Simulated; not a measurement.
Reactions of C3H7B (`BC(=C)C`).

Program: an electronic-structure code. Geometries: PBE0-D4/def2-TZVP. ΔE: electronic, gas phase. CCSD(T)/CBS is the MP2 limit (def2-TZVPP, def2-QZVPP) plus CCSD(T) − MP2 in def2-TZVPP, frozen cores. This one scheme is used for every species. Each species was taken in one conformer, which may not be the lowest.

| reaction | CCSD(T)/CBS(def2) (kJ/mol) |
| --- | --- |
| `BC(=C)C` → `CC1BC1` | 61 |
| `BC(=C)C` → `BC1CC1` | ? |
| `BC(=C)C` → `CB1CC1` | 6 |
| `BC(=C)C` + H₂O → `C=C(C)O` + BH₃ | 78 |
| `BC(=C)C` + `C=N` → `C=NC(=C)C` + BH₃ | 53 |
| `BC(=C)C` + `N=CO` → `BN=CO` + `C=CC` | ? |
| `BC(=C)C` + CH₃SH → `BC(=C)SC` + CH₄ | -12 |

Problem. Fill in the missing values. (An estimate is asked.)

Solution. The calculation gave: `BC(=C)C` → `BC1CC1`: +23.1 kJ/mol; `BC(=C)C` + `N=CO` → `BN=CO` + `C=CC`: -82.9 kJ/mol.

Largest T1 diagnostic: 0.015, for `BN=CO`.

Wall-clock times of runs on species here: CCSD(T)/def2-TZVPP single point (15 runs), 0.3 s to 2.8 min each. They ran on 2 to 4 threads of various AMD EPYC, Arm Neoverse and Intel Xeon processors (where recorded). Some shared hosts; development build.
